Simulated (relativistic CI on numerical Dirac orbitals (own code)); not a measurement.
Calculated levels, Bk⁹¹⁺

These numbers are calculated, not measured: Dirac-Coulomb-Breit CI, KLI orbitals optimised for each configuration, a model potential for QED, unscaled Slater integrals (own radial code, finite nucleus).

Configuration list (outside the closed core 1s2): 2s2 2p2, 2s 2p3, 2p4, 2s2 2p 3s, 2s2 2p 3p, 2p3 3s, 2s2 2p 3d, 2p3 3p, 2p3 3d, 2s 2p2 3s, 2s 2p2 3p, 2s 2p2 3d, 2s2 2p 4s, 2s2 2p 4p, 2s2 2p 4d, 2s2 2p 4f, 2s2 3s2, 2s2 3s 3p, 2s2 3s 3d, 2s2 2p 5s, 2s2 3p2, 2s2 2p 5p, 2s2 2p 5d, 2s2 2p 5f, 2s2 2p 5g, 2s2 3p 3d, 2s 2p2 4s, 2s 2p 3s2, 2s 2p2 4p, 2s2 3d2, 2s 2p2 4d, 2s 2p2 4f, 2s 2p 3s 3p, 2s 2p 3s 3d, 2s 2p 3p2, 2s 2p 3p 3d. Levels of other configurations are missing.

The lowest level is 2s2 2p2 3P_0, with 67 % of that term; Hund's rules for 2s2 2p2 give 3P with J = 0, in agreement.

```tsv
No.	Configuration	Term	J	E (Ry)	%	Lifetime (s)	jj configuration (%)
1	2s2 2p2	3P	0	0.00	67		2p1/2^2 (100)
2	2s2 2p2	3P	1	382.47	100	1.27e-12	2p1/2 2p3/2 (100)
3	2s2 2p2	1D	2	383.59	66	7.03e-11	2p1/2 2p3/2 (100)
4	2s 2p3(2P°)	3P°	2	418.40	50	1.39e-11	2s 2p3/2 (100)
5	2s 2p3(2P°)	1P°	1	428.03	32	4.52e-15	2s 2p3/2 (100)
6	2s2 2p2	3P	2	770.67	66	3.79e-13	2p3/2^2 (99)
7	2s2 2p2	1S	0	777.69	67	3.62e-13	2p3/2^2 (99)
8	2s 2p3(4S°)	5S°	2	798.49	51	1.82e-14	2s 2p1/2 2p3/2^2 (100)
9	2s 2p3(2D°)	3D°	3	801.83	100	1.93e-14	2s 2p1/2 2p3/2^2 (100)
10	2s 2p3(2P°)	3P°	0	810.03	100	5.86e-15	2s 2p1/2 2p3/2^2 (100)
11	2s 2p3(4S°)	3S°	1	812.40	54	2.97e-15	2s 2p1/2 2p3/2^2 (100)
12	2s 2p3(2D°)	1D°	2	812.63	74	3.01e-15	2s 2p1/2 2p3/2^2 (100)
13	2s 2p3(2P°)	3P°	1	813.17	65	5.56e-15	2s 2p1/2 2p3/2^2 (100)
14	2p4	3P	2	850.60	67	3.08e-15	2p3/2^2 (99)
15	2p4	1S	0	857.77	65	2.92e-15	2p3/2^2 (99)
16	2s 2p3(2P°)	3P°	2	1193.42	50	6.01e-15	2s 2p3/2^3 (100)
17	2s 2p3(2P°)	1P°	1	1202.99	34	2.50e-15	2s 2p3/2^3 (100)
18	2p4	3P	1	1236.10	100	1.99e-15	2p1/2 2p3/2^3 (100)
19	2p4	1D	2	1237.24	67	2.02e-15	2p1/2 2p3/2^3 (100)
20	2s2 2p 3s	3P°	0	1494.34	100	9.93e-16	2p1/2 3s (100)
21	2s2 2p 3s	3P°	1	1494.59	67	8.52e-16	2p1/2 3s (100)
22	2s2 2p 3p	3D	1	1504.35	74	6.06e-14	2p1/2 3p1/2 (100)
23	2s2 2p 3p	3P	0	1510.56	66	3.35e-14	2p1/2 3p1/2 (99)
24	2s 2p2(3P)<4P> 3s	5P	1	1528.14	39	9.93e-16	2s 2p1/2^2 3s (100)
25	2s 2p2(3P)<4P> 3s	3P	0	1532.85	67	1.04e-15	2s 2p1/2^2 3s (99)
26	2s 2p2(1S)<2S> 3p	3P°	1	1539.27	33	5.39e-16	2s 2p1/2^2 3p1/2 (100)
27	2s 2p2(1S)<2S> 3p	3P°	0	1539.55	54	4.89e-14	2s 2p1/2^2 3p1/2 (100)
28	2s2 2p 3p	3D	2	1620.06	51	2.29e-14	2p1/2 3p3/2 (100)
29	2s2 2p 3p	3P	1	1620.19	49	2.74e-14	2p1/2 3p3/2 (100)
30	2s2 2p 3d	3F°	2	1626.49	75	1.21e-15	2p1/2 3d3/2 (100)
```

Energies count from the lowest computed level; ° marks odd parity; lifetimes are radiative, by E1, M1, E2, M2 decay to levels of this space only. Percentages are summed over parent terms; the parents shown are those of the largest component, closed shells are left out there, and <> holds an intermediate term. Filled j subshells are mostly left out of the jj labels.

The mean weight of the leading LS term, summed over parents, in these 30 levels is 65 %, and that of the leading jj configuration (from the same eigenvectors) 100 %, so jj coupling describes them better and the LS labels are nominal.

At this charge energies of transitions that change n are usually good to better than 1 %, and those within a shell (Δn = 0) to a few per cent.

LS names give the leading component of a level, which can be under half, so a name can repeat, a term be missing and a line seem to break the LS rules.

The calculation behind this took 2.8 s (wall time) on one thread (processor not recorded).
